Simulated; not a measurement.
`OB(Cl)CF` + H₂ → `FCBCl` + H₂O at 700 K and 1 bar (hydrogenolysis of a B–O bond).

Isolated molecules relaxed with PBE0-D4/def2-TZVP; ΔE leaves out vibrations. CCSD(T)/CBS adds triple-zeta CCSD(T) − MP2 to the extrapolated MP2 energy (def2 sets, frozen cores). This one scheme is used for every species. Each species was taken in one conformer, which may not be the lowest.

| species | CCSD(T)/CBS energy (Eh) | H − E (kJ/mol) | S (J/(mol·K)) |
| --- | --- | --- | --- |
| `OB(Cl)CF` | -699.48474 | 194.4 | 416.1 |
| H₂ | -1.17544 | 46.8 | 155.3 |
| `FCBCl` | -624.24106 | 166.0 | 374.5 |
| H₂O | -76.37941 | 80.5 | 218.4 |

H − E and S are ideal-gas, rigid-rotor, harmonic terms from PBE0-D4/def2-TZVP, for one conformer and one mirror image of each species. For small species the MP2-based limit differs from directly extrapolated CCSD(T) by up to some mEh (0.8 for H₂); such offsets cancel only in part. 1 Eh = 2625.50 kJ/mol, R = 8.31446 J/(mol·K).

Question: By hand: ΔE, ΔH, ΔS and ΔG.

Answer: ΔE = (-624.24106) + (-76.37941) − (-699.48474) − (-1.17544) = 0.03971 Eh = 104.3 kJ/mol. Δ(H − E) = 166.0 + 80.5 − 194.4 − 46.8 = 5.3, so ΔH = 109.6 kJ/mol. ΔS = 374.5 + 218.4 − 416.1 − 155.3 = 21.5 J/(mol·K). ΔG = 109.6 − 700 × (21.5)/1000 = 94.5 kJ/mol.

Question: By hand: the equilibrium constant, and the temperature at which ΔG would vanish if ΔH and ΔS stayed fixed.

Answer: log₁₀ K = −ΔG/(RT ln 10) = -7.1. ΔG = 0 at ΔH/ΔS = 5098 K, far beyond where these terms or the molecules hold.

ΔH outweighs TΔS. A doubt of 5 kJ/mol in ΔE shifts log₁₀ K by 0.4 here. Other conformers and mirror images would add mixing entropy, several J/(mol·K) or more a flexible species. These are equilibria of isolated gas molecules and say nothing of rates. Largest T1 diagnostic: 0.012 (customary marks: 0.02 for closed shells, 0.045 for open ones).

Wall-clock times of runs on species here (2 to 8 atoms): PBE0-D4/def2-TZVP relaxation (4 runs), 0.15 to 34 s each; PBE0-D4/def2-TZVP vibrational analysis (4 runs), 0.15 s to 2 min each. They ran on 2 threads of Arm Neoverse V1 or Arm Neoverse V2 (where recorded). Some hosts were shared, and the program was a development build.
